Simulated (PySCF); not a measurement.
OY, doublet, geometry from GFN2-xTB (such geometries of metal compounds can be far from the true shape) (core potentials on Y); PBE0/def2-SVPD, IEF-PCM(water) (PySCF).

This input is right and runs as meant.

The PySCF input:
```python
from pyscf import gto, scf, dft, solvent

mol = gto.M(
    atom='''
Y    -0.00000000   -0.00000000   -0.32092395
O     0.00000000    0.00000000    1.56450424
''',
    basis='def2-svpd',
    ecp={'Y': 'def2-svpd'},
    spin=1,
    verbose=4,
)

mf = dft.UKS(mol)
mf.xc = 'pbe0'
mf = mf.PCM()
mf.with_solvent.method = 'IEF-PCM'
mf.with_solvent.eps = 78.3553
mf.kernel()
```

It converges to -113.42668 Eh.

Edit:
```diff
 mf.with_solvent.method = 'IEF-PCM'
-mf.with_solvent.eps = 78.3553
+mf.with_solvent.eps = 1.78
 mf.kernel()
```

Question: What does the program do after this edit?

Answer: The optical dielectric constant of water was typed for the static one. The run ends without an error, but with the wrong result: -113.39876 Eh against -113.42668 Eh for the correct input (17.52 kcal/mol).

Edit:
```diff
 mf.xc = 'pbe0'
-mf = mf.PCM()
-mf.with_solvent.method = 'IEF-PCM'
-mf.with_solvent.eps = 78.3553
+mf.PCM()
 mf.kernel()
```

Question: Predict the outcome of the edited job.

Answer: mf.PCM() returns a new object, which wasn't kept. The run ends without an error, but with the wrong result: -113.38678 Eh against -113.42668 Eh for the correct input (25.03 kcal/mol).

Edit:
```diff
 mf = mf.PCM()
-mf.with_solvent.method = 'IEF-PCM'
+mf.with_solvent.method = 'IEFPCM-SMD'
 mf.with_solvent.eps = 78.3553
```

Question: Predict the outcome of the edited job.

Answer: The model's name is misspelt. The program stops before any SCF cycle: `RuntimeError: Unknown implicit solvent model: IEFPCM-SMD`.
